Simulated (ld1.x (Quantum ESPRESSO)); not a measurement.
# PBE PAW dataset for chromium (Cr), non-relativistic all-electron reference.

* Element: Cr (Z = 24)
* Generator: ld1.x (Quantum ESPRESSO) 7.5
* Type: PAW
* Functional: PBE
* Relativity: non-relativistic
* Frozen core: [Ne]
* Valence charge: 14
* Reference configuration: 3s2 3p6 3d5 4s1 4p0
* Partial waves: 3s (bound): rc 0.35 bohr; 4s (bound): rc 0.35 bohr; 3p (bound): rcut 1.95, rcutus 2.10 bohr; 4p (bound, empty): rcut 1.95, rcutus 2.10 bohr; 3d (bound): rcut 1.60, rcutus 2.10 bohr; 3d channel at 2.6 Ry: rcut 1.60, rcutus 2.10 bohr
* Local potential: all-electron potential smoothed inside 1.35 bohr (lloc = -1)
* Core correction: a·sin(br)/r model core inside 0.25 bohr
* Augmentation charge: BESSEL, radius 0.30 bohr

All-electron outer shells of the reference configuration (PBE, non-relativistic, ld1.x):

```csv
shell,level (eV),outermost node (bohr),outermost maximum (bohr)
2p,-558.96,–,0.20
3s,-72.51,0.36,0.79
3p,-45.10,0.33,0.80
4s,-3.91,1.13,2.78
3d,-2.99,–,0.84
4p,-0.98,1.25,3.94
```

(1) Does this generation succeed?

Results:

(1) No. ld1.x (Quantum ESPRESSO) 7.5 stopped with "invmat: error in DGETRF": a PAW channel has rcut = rcutus, so it is not pseudised and its block of the matrix B = ⟨φ|χ⟩ is zero. The 3s radius of 0.35 bohr lies inside the outermost node of the all-electron wave at 0.36 bohr.

Run time: the calculation behind this lasted 0.07 s of wall time on one thread (processor not recorded).
